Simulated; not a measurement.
Problem. Name a neutral molecule of Al, C, N and H with LUMO energy (PBE/def2-TZVPP) between -2.15 and -1.85 eV and HOMO energy (B3LYP/def2-TZVPP) between -6.45 and -6.15 eV (PBE0-D4/def2-TZVP geometry).

Solution. `CN=C=[C](C)[AlH2]` (-2.00 eV, -6.27 eV); `C=[N][AlH][NH2]` (-1.94 eV, -6.15 eV); `C=[N][AlH][CH2]C` (-1.92 eV, -6.37 eV); `[AlH2][N]1[CH2][AlH]1` (-1.98 eV, -6.33 eV). Other molecules can fit too; these were computed, each in one conformer that needn't be the lowest.

B3LYP here is the variant with VWN-RPA as its local correlation; programs differ in this.

Wall-clock times of runs on species here: PBE0-D4/def2-TZVP vibrational analysis (3 runs), 2 to 3.2 min each. They ran on 2 to 4 threads of Arm Neoverse V1 or Arm Neoverse V2. Shared hosts; development build.
